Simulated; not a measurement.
Species: Ru+. Configuration: [Ar] 3d10 4s1 4p6 4d7 5s1 (not the ground configuration).

Calculated with a radial shooting solver on a logarithmic mesh with Libxc functionals: non-relativistic Kohn-Sham, B86b exchange with PBE correlation, spin-polarised, spherical densities, point nucleus; open shells are filled with parallel spins first (spin-orbit coupling, left out, can overturn this in heavy ions); relativity is left out, which matters for an element this heavy.

Energy parts (Ry):
part                        energy
total                  -8882.02549
kinetic                 8878.09309
electron-nucleus      -21105.38889
Hartree                 3607.13206
exchange-correlation    -261.86176

Orbitals (lengths in bohr, moments of r in powers of bohr; <r^-3> diverges for s and p1/2; r(90%) holds 90 % of the orbital's charge):
| orbital | occ. | eigenvalue (Ry) | <1/r> | <r^-3> | r(90%) |
|---|---|---|---|---|---|
| 1s up | 1 | -1569.198 | 43.49 | - | 0.0616 |
| 1s down | 1 | -1569.179 | 43.49 | - | 0.0616 |
| 2s up | 1 | -222.4164 | 9.839 | - | 0.232 |
| 2s down | 1 | -222.3664 | 9.840 | - | 0.232 |
| 2p up | 3 | -205.8562 | 9.836 | 2682 | 0.210 |
| 2p down | 3 | -205.8153 | 9.837 | 2682 | 0.210 |
| 3s up | 1 | -39.90184 | 3.450 | - | 0.611 |
| 3s down | 1 | -39.86279 | 3.450 | - | 0.610 |
| 3p up | 3 | -33.40699 | 3.362 | 454.1 | 0.615 |
| 3p down | 3 | -33.36410 | 3.362 | 454.0 | 0.614 |
| 3d up | 5 | -21.46100 | 3.194 | 68.80 | 0.609 |
| 3d down | 5 | -21.40639 | 3.195 | 68.82 | 0.609 |
| 4s up | 1 | -6.31623 | 1.310 | - | 1.51 |
| 4s down | 0 | -6.05829 | 1.311 | - | 1.51 |
| 4p up | 3 | -4.36466 | 1.197 | 71.21 | 1.66 |
| 4p down | 3 | -4.10934 | 1.196 | 71.21 | 1.67 |
| 4d up | 5 | -1.33168 | 0.8936 | 6.372 | 2.36 |
| 4d down | 2 | -1.10216 | 0.8767 | 6.140 | 2.45 |
| 5s up | 1 | -0.88832 | 0.4335 | - | 4.32 |
| 5s down | 0 | -0.75753 | 0.4184 | - | 4.49 |

The highest occupied level is 5s up at -12.086 eV. The configuration is held as typed, so some empty levels lie below it. Spin moment in Bohr magnetons: 5.

Timing: the run behind this needed 0.22 s on one thread (processor not recorded).
